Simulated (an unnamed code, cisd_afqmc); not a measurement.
System: CHCl2F, charge 0, singlet. CHCl2F (dichloro(fluoro)methane, SMILES FC(Cl)Cl).
B3LYP-D3(BJ)/def2-TZVP minimum from the unnamed code:
```xyz
5

F     -0.0882     1.5309    -0.4670
C     -0.0332     0.4421     0.3280
Cl     1.4975    -0.4133     0.0501
Cl    -1.4350    -0.5973     0.0010
H     -0.0699     0.7484     1.3681
```

Atomisation energy term by term, kcal/mol (programs: unnamed code, cisd_afqmc). Radicals and triplets start from unrestricted determinants; spin-orbit coupling is neglected. Cores are frozen in correlated methods. Rows without X2C or -DK are non-relativistic. The Monte Carlo rows (phaseless AFQMC, CISD trial, step 0.005/hartree) carry one-sigma bars that omit the constraint's bias. Outlying blocks are dropped, and bars are widened where a walk drifts. Over all cases where full CI ran beside it in this data, AFQMC minus full CI had a median of +0.1 mEh and passed +0.4 mEh in a tenth of the cases. CBS(X,Y): correlation extrapolated as X^-3, Hartree-Fock from the larger set (Q,5: extrapolated as (X+1)exp(-9√X)). A bracket is a step between two methods taken in the basis named. '+ core + X2C': CCSD(T) terms for core correlation (cc-pwCVTZ, 1s frozen past Ne) and scalar relativity (cc-pVTZ-DK). Where a partner has so few electrons that a lower coupled-cluster level is exact, that level stands in.

```tsv
term	basis	kcal/mol
Hartree-Fock	CBS(cc-pV(Q+d)Z,cc-pV(5+d)Z)	249.67
CCSD correlation	CBS(cc-pV(Q+d)Z,cc-pV(5+d)Z)	117.62
(T)	CBS(cc-pV(Q+d)Z,cc-pV(5+d)Z)	12.00
CCSDT(Q) - CCSD(T)	cc-pV(D+d)Z	0.53
core correlation	cc-pwCVTZ	1.38
scalar relativity	X2C, cc-pVTZ-DK	-0.63
minus zero-point energy	B3LYP-D3(BJ)/def2-TZVP, harmonic	-13.41
sum: D0		367.1
```

The step beyond CCSD(T) by other levels: AFQMC/CISD in cc-pV(T+d)Z 1.03 ± 0.35; AFQMC/CISD in cc-pV(Q+d)Z 0.66 ± 0.25 kcal/mol.
